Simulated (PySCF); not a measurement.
Isomers of C5H11OPSi2.

All values: PBE0/pcSseg-1 (PySCF) at GFN2-xTB geometries, gas phase, one conformer each.

**Question.** Rank by the lowest Hirshfeld charge on any atom, highest value first.
A. `[CH3:1][SiH2:2][PH:3][SiH2:4][C:5]#[C:6][C:7]([CH3:8])=[O:9]` with C1–Si2–P3–Si4 166°, Si2–P3–Si4–C5 -149°
B. `[CH:1]#[C:2][C@@H:3]([CH3:4])[Si@H:5]([CH:6]=[O:7])[SiH2:8][PH2:9]` with C2–C3–Si5–C6 173°, C3–Si5–C6–O7 -170°, C3–Si5–Si8–P9 154°, Si5–Si8–P9–H 49° and -44°
C. `[CH:1]#[C:2][C@@H:3]1[CH2:4][Si@@:5]([CH3:6])([PH2:7])[O:8][SiH2:9]1` with C4–Si5–P7–H 83° and 175°, C2–C3–C4–Si5 -85°, C3–C4–Si5–C6 87°, C4–Si5–O8–Si9 10°, Si5–O8–Si9–C3 8°
D. `[CH3:1][C:2](=[O:3])[C:4]#[C:5][Si@H:6]([PH2:7])[CH2:8][SiH3:9]` with C5–Si6–P7–H 76° and 168°, C5–Si6–C8–Si9 64°

**Answer.** B (-0.196 e), A (-0.222 e), D (-0.243 e), C (-0.319 e).

**Question.** Rank by dipole moment, highest first.
A. `[CH3:1][C:2](=[O:3])[C:4]#[C:5][Si@H:6]([PH2:7])[CH2:8][SiH3:9]` with C5–Si6–P7–H 76° and 168°, C5–Si6–C8–Si9 64°
B. `[CH:1]#[C:2][C@@H:3]1[CH2:4][Si@@:5]([CH3:6])([PH2:7])[O:8][SiH2:9]1` with C4–Si5–P7–H 83° and 175°, C2–C3–C4–Si5 -85°, C3–C4–Si5–C6 87°, C4–Si5–O8–Si9 10°, Si5–O8–Si9–C3 8°
C. `[CH:1]#[C:2][C@@H:3]([CH3:4])[Si@H:5]([CH:6]=[O:7])[SiH2:8][PH2:9]` with C2–C3–Si5–C6 173°, C3–Si5–C6–O7 -170°, C3–Si5–Si8–P9 154°, Si5–Si8–P9–H 49° and -44°

**Answer.** A (3.82 D), C (2.85 D), B (0.99 D).

**Question.** Rank by HOMO energy, lowest first.
A. `[CH3:1][C:2](=[O:3])[C:4]#[C:5][Si@H:6]([PH2:7])[CH2:8][SiH3:9]` with C5–Si6–P7–H 76° and 168°, C5–Si6–C8–Si9 64°
B. `[CH:1]#[C:2][C@@H:3]1[CH2:4][Si@@:5]([CH3:6])([PH2:7])[O:8][SiH2:9]1` with C4–Si5–P7–H 83° and 175°, C2–C3–C4–Si5 -85°, C3–C4–Si5–C6 87°, C4–Si5–O8–Si9 10°, Si5–O8–Si9–C3 8°
C. `[CH3:1][SiH2:2][PH:3][SiH2:4][C:5]#[C:6][C:7]([CH3:8])=[O:9]` with C1–Si2–P3–Si4 166°, Si2–P3–Si4–C5 -149°
D. `[CH:1]#[C:2][C@@H:3]([CH3:4])[Si@H:5]([CH:6]=[O:7])[SiH2:8][PH2:9]` with C2–C3–Si5–C6 173°, C3–Si5–C6–O7 -170°, C3–Si5–Si8–P9 154°, Si5–Si8–P9–H 49° and -44°

**Answer.** A (-7.68 eV), C (-7.46 eV), B (-7.27 eV), D (-6.92 eV).

All values together:

| SMILES | μ (D) | HOMO (eV) | LUMO (eV) | lowest IAO charge (e) | highest IAO charge (e) | lowest Hirshfeld charge (e) | highest Hirshfeld charge (e) |
| --- | --- | --- | --- | --- | --- | --- | --- |
| C#C[C@@H]1C[Si@@](C)(P)O[SiH2]1 | 0.99 | -7.27 | 0.29 | -0.885 (O) | +1.084 (Si) | -0.319 (O) | +0.413 (Si) |
| C#C[C@@H](C)[Si@H](C=O)[SiH2]P | 2.85 | -6.92 | -1.74 | -0.403 (C) | +0.551 (Si) | -0.196 (O) | +0.267 (Si) |
| C[SiH2]P[SiH2]C#CC(C)=O | 2.82 | -7.46 | -1.99 | -0.705 (C) | +0.608 (Si) | -0.222 (O) | +0.306 (Si) |
| CC(=O)C#C[Si@H](P)C[SiH3] | 3.82 | -7.68 | -1.95 | -0.817 (C) | +0.748 (Si) | -0.243 (C) | +0.327 (Si) |

Conformers: `[CH:1]#[C:2][C@@H:3]1[CH2:4][Si@@:5]([CH3:6])([PH2:7])[O:8][SiH2:9]1` with C4–Si5–P7–H 83° and 175°, C2–C3–C4–Si5 -85°, C3–C4–Si5–C6 87°, C4–Si5–O8–Si9 10°, Si5–O8–Si9–C3 8°; `[CH:1]#[C:2][C@@H:3]([CH3:4])[Si@H:5]([CH:6]=[O:7])[SiH2:8][PH2:9]` with C2–C3–Si5–C6 173°, C3–Si5–C6–O7 -170°, C3–Si5–Si8–P9 154°, Si5–Si8–P9–H 49° and -44°; `[CH3:1][SiH2:2][PH:3][SiH2:4][C:5]#[C:6][C:7]([CH3:8])=[O:9]` with C1–Si2–P3–Si4 166°, Si2–P3–Si4–C5 -149°; `[CH3:1][C:2](=[O:3])[C:4]#[C:5][Si@H:6]([PH2:7])[CH2:8][SiH3:9]` with C5–Si6–P7–H 76° and 168°, C5–Si6–C8–Si9 64°.

Time and hardware: 4 timed runs behind this (PBE0/pcSseg-1 NMR shielding; inputs of 20 atoms) took 75 s to 1.7 min of wall time each, on one thread of Arm Neoverse N1 or Arm Neoverse V1. The hosts were shared with other jobs.
